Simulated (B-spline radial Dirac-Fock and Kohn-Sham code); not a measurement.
The Th atom: differential elastic cross section for electrons at 80.1 eV

Model: relativistic (Dirac) partial waves in the static field of the Dirac-Fock atom with Furness-McCarthy exchange, without polarisation or absorption potentials. Program: a radial atomic solver. Below a few hundred eV the neglected polarisation potential matters, most of all at small angles.

The run's input, task.json:

```json
{"items": [{
  "Z": 90,
  "q": 0,
  "cfg": [[1, 0, 2], [2, 0, 2], [2, 1, 6], [3, 0, 2], [3, 1, 6], [3, 2, 10], [4, 0, 2], [4, 1, 6], [4, 2, 10], [4, 3, 14], [5, 0, 2], [5, 1, 6], [5, 2, 10], [6, 0, 2], [6, 1, 6], [6, 2, 2], [7, 0, 2]],
  "A": 232,
  "rrms": 5.7848,
  "do": "elastic",
  "energies": [[80.1, 0]],
  "theta": [0, 10, 20, 30, 40, 50, 60, 70, 80, 90, 100, 110, 120, 130, 140, 150, 160, 170, 180]
}]}
```

Launch: `python xray2_run.py task.json out`

```csv
θ (°),dσ/dΩ (Å²/sr),Sherman function
0,58.9,0.000
10,29.3,0.006
20,4.23,0.005
30,0.217,-0.332
40,0.655,-0.007
50,0.742,0.116
60,0.293,0.332
70,0.104,0.310
80,0.314,-0.154
90,0.451,-0.202
100,0.352,-0.228
110,0.339,-0.093
120,0.521,0.041
130,0.521,0.088
140,0.179,0.169
150,0.0778,-0.125
160,0.869,-0.046
170,2.20,-0.016
180,2.87,0.000
```

The total elastic cross section is 13.2 Å², the first transport cross section 5.75 Å² and the second, weighted with (3/2) sin²θ, 5.22 Å². The mean deflection is ⟨1 − cos θ⟩ = 0.434, and 22 % of the collisions scatter beyond 90°.

On this grid of angles the cross section has minima near 30°, 70°, 110°, 150°, from interference among the few low partial waves with large phase shifts.

Values without a named source are computed, but for edge energies of neutral atoms, which are taken from tables.
